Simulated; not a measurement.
Reactions of CH$_{8}$O$_{2}$Si$_{2}$, SMILES `OC(O)[SiH2][SiH3]`.

Program: an electronic-structure code. Geometries: PBE0-D4/def2-TZVP. ΔE: electronic, gas phase. CBS: MP2 limit from def2 TZ/QZ plus the TZ coupled-cluster correction, frozen cores. This one scheme is used for every species. Functionals use def2-TZVPP. B3LYP here is the variant with VWN-RPA as its local correlation; programs differ in this. For As, Br, Ga, Se outer-core shells are correlated without core-valence functions, which leaves a few kJ/mol of doubt a bond. Scalar relativity is left out up to krypton. One conformer a species, not always the lowest.

```json
{"reaction": "`OC(O)[SiH2][SiH3]` + `N=C(F)F` → `FC(F)=N[SiH3]` + `OC(O)[SiH3]`", "CCSD(T)/CBS(def2) (kJ/mol)": "?"}
{"reaction": "`OC(O)[SiH2][SiH3]` + `CBO` → `CBO[SiH2][SiH3]` + `OCO`", "CCSD(T)/CBS(def2) (kJ/mol)": "-102"}
{"reaction": "`OC(O)[SiH2][SiH3]` + H₂Se → `OC(O)[SeH]` + `[SiH3][SiH3]`", "CCSD(T)/CBS(def2) (kJ/mol)": "?"}
{"reaction": "`OC(O)[SiH2][SiH3]` + `O[SiH2]O` → `O[SiH](O)[SiH2][SiH3]` + `OCO`", "CCSD(T)/CBS(def2) (kJ/mol)": "-27"}
{"reaction": "`OC(O)[SiH2][SiH3]` + `BN` → `BN[SiH2][SiH3]` + `OCO`", "CCSD(T)/CBS(def2) (kJ/mol)": "-63"}
{"reaction": "`OC(O)[SiH2][SiH3]` + `[OH][Ga]([OH])[Br]` → `[OH][Ga]([Br])[O][SiH3]` + `OC(O)[SiH3]`", "CCSD(T)/CBS(def2) (kJ/mol)": "-97"}
{"reaction": "`OC(O)[SiH2][SiH3]` + `OCF` → `FCO[SiH2][SiH3]` + `OCO`", "CCSD(T)/CBS(def2) (kJ/mol)": "-103"}
{"reaction": "`OC(O)[SiH2][SiH3]` + H–F → `F[SiH2][SiH3]` + `OCO`", "CCSD(T)/CBS(def2) (kJ/mol)": "-146"}
{"reaction": "`OC(O)[SiH2][SiH3]` + `N=[C](O)[GaH2]` → `O/[C]([GaH2])=N/[SiH3]` + `OC(O)[SiH3]`", "CCSD(T)/CBS(def2) (kJ/mol)": "-61"}
{"reaction": "`OC(O)[SiH2][SiH3]` + `C1[SiH2][AsH]1` → `[SiH3][As]1C[SiH2]1` + `OC(O)[SiH3]`", "CCSD(T)/CBS(def2) (kJ/mol)": "?"}
```

Problem. Fill in the missing values. (An estimate is asked.)

Solution. Computed: `OC(O)[SiH2][SiH3]` + `N=C(F)F` → `FC(F)=N[SiH3]` + `OC(O)[SiH3]`: -47.0 kJ/mol; `OC(O)[SiH2][SiH3]` + H₂Se → `OC(O)[SeH]` + `[SiH3][SiH3]`: +23.3 kJ/mol; `OC(O)[SiH2][SiH3]` + `C1[SiH2][AsH]1` → `[SiH3][As]1C[SiH2]1` + `OC(O)[SiH3]`: -39.6 kJ/mol.

Largest T1 diagnostic: 0.015, for `O/[C]([GaH2])=N/[SiH3]`.

Wall times of runs on species here (2 to 14 atoms): PBE0-D4/def2-TZVPP single point (24 runs), 0.15 to 8.5 s each on 2 to 4 threads; PBE0-D4/def2-TZVP relaxation (24 runs), 0.76 s to 3.9 min each on 2 to 4 threads, plus one NVIDIA H100 GPU for one of the runs; CCSD(T)/def2-TZVPP single point (24 runs), 0.25 s to 18 min each on 2 to 4 threads, plus one NVIDIA H100 GPU for one of the runs; PBE0-D4/def2-TZVP vibrational analysis (19 runs), 1.2 s to 4.1 min each on 2 to 4 threads, plus one NVIDIA H100 GPU for one of the runs. They ran on various AMD EPYC, Arm Neoverse and Intel Xeon processors (where recorded). Some hosts and some GPUs were shared with other jobs. The program was a development build.
